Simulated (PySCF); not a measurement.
Isomers of H6O2Si3. Isolated molecules, 0 K electronic values unless said otherwise. One relaxed conformer stands for each flexible species; it need not be the lowest. Strings in code marks are SMILES.

The vertical ionisation energy (Delta-SCF) from two functionals at the same geometries (B3LYP-D3(BJ)/def2-TZVP), both in PySCF: PBE-D3(BJ)/def2-TZVP and ωB97X-D3(BJ)/def2-TZVP. Delta-SCF ions had no search for a lower state. 

```json
[
 {"species": "`O=[SiH][Si@@H](O)[SiH3]` (O–Si–Si–Si torsion 119°, Si–Si–O–H torsion -2°)", "PBE-D3(BJ)/def2-TZVP (eV)": "9.13", "ωB97X-D3(BJ)/def2-TZVP (eV)": "9.77"},
 {"species": "`O[SiH]1[SiH2]O[SiH2]1` (H–O–Si–Si torsion 44°)", "PBE-D3(BJ)/def2-TZVP (eV)": "8.66", "ωB97X-D3(BJ)/def2-TZVP (eV)": "9.07"},
 {"species": "`O[Si@@]1([SiH3])O[SiH2]1` (H–O–Si–Si torsion 178°)", "PBE-D3(BJ)/def2-TZVP (eV)": "8.34", "ωB97X-D3(BJ)/def2-TZVP (eV)": "8.68"},
 {"species": "`O=[Si]([SiH3])[SiH2]O` (Si–Si–Si–O torsion 1°, Si–Si–O–H torsion -179°)", "PBE-D3(BJ)/def2-TZVP (eV)": "8.71", "ωB97X-D3(BJ)/def2-TZVP (eV)": "9.14"},
 {"species": "`O[Si@@H]1O[SiH2][SiH2]1` (H–O–Si–Si torsion 179°)", "PBE-D3(BJ)/def2-TZVP (eV)": "9.00", "ωB97X-D3(BJ)/def2-TZVP (eV)": "9.39"},
 {"species": "`O[SiH](O)[SiH]=[SiH2]`", "PBE-D3(BJ)/def2-TZVP (eV)": "7.84", "ωB97X-D3(BJ)/def2-TZVP (eV)": "7.84"}
]
```

Over these rows, drawn at random from the members with no instability flagged (it was tested for open shells, ions and some series alone), PBE minus ωB97X-D3(BJ): mean -0.37 eV, from -0.64 eV to 0.00 eV.
